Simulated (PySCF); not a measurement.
A series of related compounds: `C=CC[P@@]1(=O)C[C@H]1C`, C$_{6}$H$_{11}$OP; SMILES C[C@@H]1C[P@]1(=O)C(C)(C)C, C$_{7}$H$_{15}$OP; `C[C@@H]1C[P@@H]1=O`, C$_{3}$H$_{7}$OP; `CC(=O)C[P@@]1(=O)C[C@H]1C`, C$_{6}$H$_{11}$O$_{2}$P; `C(C)C[P@@]1(=O)C[C@H]1C`, C$_{6}$H$_{13}$OP; `InChI=1S/C7H9O2P/c1-6-5-10(6,8)7-3-2-4-9-7/h2-4,6H,5H2,1H3/t6-,10-/m1/s1`; SMILES c1c([P@@]2(=O)[C@H](C)C2)coc1, C$_{7}$H$_{9}$O$_{2}$P.

A single conformation, non-relativistic Hamiltonian, in vacuum, fast rotation and ring inversion assumed for equivalent nuclei. PBE0/pcSseg-1 with gauge-including orbitals; structure optimised with GFN2-xTB; PySCF.

References, each an isolated molecule treated in the same way: H3PO4 for ³¹P (σ = 318.38 ppm).

Problem. How does the ³¹P shift change along the series?

Solution. 
```tsv
compound	change	δ (ppm)	HOMO–LUMO gap (eV)
C=CC[P@@]1(=O)C[C@H]1C	2-furyl replaced by allyl	-61.2	6.73
C[C@@H]1C[P@]1(=O)C(C)(C)C	2-furyl replaced by tBu	-44.9	7.59
C[C@@H]1C[P@@H]1=O	2-furyl replaced by H	-95.7	8.04
CC(=O)C[P@@]1(=O)C[C@H]1C	2-furyl replaced by CH2COCH3	-55.4	6.24
CCC[P@@]1(=O)C[C@H]1C	2-furyl replaced by nPr	-64.7	7.71
C[C@@H]1C[P@]1(=O)c1ccco1	base	-78.0	5.92
C[C@@H]1C[P@@]1(=O)c1ccoc1	2-furyl replaced by 3-furyl	-78.6	6.43
```

Run times: 7 timed runs behind this (PBE0/pcSseg-1 NMR shielding; inputs of 12 to 24 atoms) took 15 s to 2.9 min of wall time each (median 59 s), on one thread of Arm Neoverse V1 or Intel Xeon Platinum 8259CL (where recorded). Some hosts were shared with other jobs.
